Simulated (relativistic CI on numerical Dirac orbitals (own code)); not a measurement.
## Level scheme of Ts⁶³⁺

These numbers are calculated, not measured: Dirac-Coulomb-Breit CI, KLI orbitals optimised for each configuration, model QED (radiative potential, 1s self-energy scaled to tabulated hydrogen-like ionisation energies up to Z = 110 and extrapolated), unscaled Slater integrals (own radial code, finite nucleus).

Configuration list (outside the closed core [Ar] 3d10 4p6): 4s²4d¹⁰4f⁸, 4s²4d⁹4f⁹, 4s²4d⁸4f¹⁰, 4s²4d¹⁰4f⁷5s, 4s²4d¹⁰4f⁶5s², 4s4d¹⁰4f⁹, 4s²4d¹⁰4f⁷6s, 4d¹⁰4f¹⁰, 4s²4d¹⁰4f⁷7s, 4s4d¹⁰4f⁷5s². Levels of other configurations are missing.

The lowest level is 4s²4d¹⁰4f⁸ ³H6, with 28 % of that term; Hund's rules for 4s²4d¹⁰4f⁸ give ⁷F with J = 6, of which the calculation keeps J, while another term leads.

```tsv
No.	Configuration	Term	J	E (cm⁻¹)	%	Landé g	Lifetime (s)	jj configuration (%)
1	4s²4d¹⁰4f⁸	³H	6	0	28	1.175		4f7/2^2 (97)
2	4s²4d¹⁰4f⁸	³F	4	16691	28	1.182	2.39e+04	4f7/2^2 (97)
3	4s²4d¹⁰4f⁸	³P	2	83805	23	1.211	8.41e+00	4f7/2^2 (95)
4	4s²4d¹⁰4f⁸	³P	0	186370	52		4.17e-01	4f7/2^2 (88)
5	4s²4d¹⁰4f⁸	⁵G	5	368330	30	1.265	6.58e-07	4f5/2^5 4f7/2^3 (96)
6	4s²4d¹⁰4f⁸	⁷F	6	369399	30	1.155	5.70e-07	4f5/2^5 4f7/2^3 (95)
7	4s²4d¹⁰4f⁸	⁵F	3	387854	21	1.216	5.01e-07	4f5/2^5 4f7/2^3 (97)
8	4s²4d¹⁰4f⁸	⁵D	4	409636	31	1.121	6.67e-07	4f5/2^5 4f7/2^3 (96)
9	4s²4d¹⁰4f⁸	³M	10	413880	42	1.074		4f5/2^5 4f7/2^3 (99)
10	4s²4d¹⁰4f⁸	³I	7	423007	29	1.101	1.59e-06	4f5/2^5 4f7/2^3 (99)
11	4s²4d¹⁰4f⁸	⁵D	1	429813	37	1.183	5.48e-07	4f5/2^5 4f7/2^3 (95)
12	4s²4d¹⁰4f⁸	³K	8	446069	36	1.086	6.66e-03	4f5/2^5 4f7/2^3 (98)
13	4s²4d¹⁰4f⁸	³G	5	452120	26	1.098	1.52e-06	4f5/2^5 4f7/2^3 (98)
14	4s²4d¹⁰4f⁸	³L	9	456457	34	1.085	2.01e-03	4f5/2^5 4f7/2^3 (99)
15	4s²4d¹⁰4f⁸	³H	6	468136	32	1.064	5.21e-05	4f5/2^5 4f7/2^3 (98)
16	4s²4d¹⁰4f⁸	³H	5	468856	26	1.107	9.13e-07	4f5/2^5 4f7/2^3 (99)
17	4s²4d¹⁰4f⁸	³F	3	472002	21	1.023	1.89e-06	4f5/2^5 4f7/2^3 (97)
18	4s²4d¹⁰4f⁸	³I	7	485793	31	1.066	1.45e-05	4f5/2^5 4f7/2^3 (99)
19	4s²4d¹⁰4f⁸	³F	2	490008	38	0.875	1.66e-06	4f5/2^5 4f7/2^3 (96)
20	4s²4d¹⁰4f⁸	³P	2	516853	30	1.407	8.66e-06	4f5/2^5 4f7/2^3 (94)
21	4s²4d¹⁰4f⁸	⁵D	3	527205	23	1.279	1.80e-06	4f5/2^5 4f7/2^3 (97)
22	4s²4d¹⁰4f⁸	³H	4	528890	23	1.032	3.78e-05	4f5/2^5 4f7/2^3 (96)
23	4s²4d¹⁰4f⁸	³H	6	530524	29	1.106	5.25e-05	4f5/2^5 4f7/2^3 (96)
24	4s²4d¹⁰4f⁸	³K	8	537255	36	1.075	2.76e-04	4f5/2^5 4f7/2^3 (97)
25	4s²4d¹⁰4f⁸	³F	4	537772	24	1.097	3.03e-05	4f5/2^5 4f7/2^3 (94)
26	4s²4d¹⁰4f⁸	³F	2	543543	31	1.059	1.26e-06	4f5/2^5 4f7/2^3 (94)
27	4s²4d¹⁰4f⁸	³P	0	550860	45		3.50e-05	4f5/2^5 4f7/2^3 (82)
28	4s²4d¹⁰4f⁸	³H	5	563861	22	1.035	3.66e-05	4f5/2^5 4f7/2^3 (96)
29	4s²4d¹⁰4f⁸	³I	7	578098	33	1.078	3.22e-05	4f5/2^5 4f7/2^3 (98)
30	4s²4d¹⁰4f⁸	³D	1	581666	32	0.888	1.35e-06	4f5/2^5 4f7/2^3 (96)
```

Energies count from the lowest computed level; lifetimes are radiative, by E1, M1, E2, M2 decay to levels of this space only; some are left blank where a channel outside the calculation adds to the decay or the decay crosses a small, uncertain gap. Filled j subshells are mostly left out of the jj labels.

The mean weight of the leading LS term, summed over parents, in these 30 levels is 31 %, and that of the leading jj configuration (from the same eigenvectors) 96 %, so jj coupling describes them better and the LS labels are nominal.

At this charge energies of transitions that change n are usually good to better than 1 %, and those within a shell (Δn = 0) to a few per cent.

LS names give the leading component of a level, which can be under half, so a name can repeat, a term be missing and a line seem to break the LS rules.

The run behind this took 20 s of wall time on one thread (processor not recorded).
